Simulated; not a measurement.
Reaction (formal exchange of groups at the Sn–C bond): `C#[C][SnH2][F]` + `BO` → `O[BH][SnH2][F]` + `C#C`

Computed with an electronic-structure code on PBE0-D4/def2-TZVP structures; ΔE is electronic, products minus reactants. CCSD(T)/CBS adds triple-zeta CCSD(T) − MP2 to the extrapolated MP2 energy (def2 sets, frozen cores). This one scheme is used for every species. DFT in def2-TZVPP. B3LYP here is the variant with VWN-RPA as its local correlation; programs differ in this. HSE06 is defined as in plane-wave codes. Elements past krypton have def2 core potentials. For Sn outer-core shells are correlated without core-valence functions, which leaves a few kJ/mol of doubt a bond. Each species was taken in one conformer, which may not be the lowest.

Question: Is it downhill or uphill in electronic energy at CCSD(T)/CBS, and by how much? (Estimate.)

Answer: Computed: Uphill: ΔE = +10.3 kJ/mol.

Question: What do these levels give: LDA (SPW92), r2SCAN-D4, B3LYP-D4, r2SCANh-D4, ωB97M-V, B2PLYP, BLYP, PBE0, HSE06, CAM-B3LYP, MP2/def2-SVP, MP2/def2-QZVPP? (An estimate is asked.)

Answer: The calculation gave: LDA (SPW92) -21.1, r2SCAN-D4 1.2, B3LYP-D4 4.7, r2SCANh-D4 3.0, ωB97M-V 7.4, B2PLYP 12.4, BLYP 1.5, PBE0 2.6, HSE06 2.8, CAM-B3LYP 8.0, MP2/def2-SVP 14.4, MP2/def2-QZVPP 16.8 kJ/mol.

Largest T1 diagnostic among the species: 0.015.

Leaving LDA and LC-ωPBE aside and taking each functional with its dispersion term where it has one, the values, not all of them listed here, spread over 20.2 kJ/mol, from PBE-D4 to BHLYP-D4. LDA lies −15.9 kJ/mol from PBE without D4. In def2-TZVPP, CCSD(T) changes the Hartree–Fock value by −20.3 kJ/mol (the triples alone add −1.9 kJ/mol) and MP2 changes it by −16.6 kJ/mol. From BLYP to BHLYP (50 % exact exchange), in def2-TZVPP and without D4, ΔE moves by +13.7 kJ/mol.

Wall-clock times of runs on species here (4 to 8 atoms): PBE-D4/def2-TZVPP single point (4 runs), 0.4 to 4.1 s each; LC-wPBE/def2-TZVPP single point, 2.5 s; r2SCAN-D4/def2-TZVPP single point (4 runs), 0.65 to 9 s each; B97M-V/def2-TZVPP single point (4 runs), 0.85 to 17 s each; MP2/def2-QZVPP single point (2 runs), 17 to 27 s each; CCSD(T)/def2-TZVPP single point (4 runs), 1.1 s to 2.9 min each. They ran on 2 threads of AMD EPYC 7B13 (where recorded). Some hosts were shared, and the program was a development build.
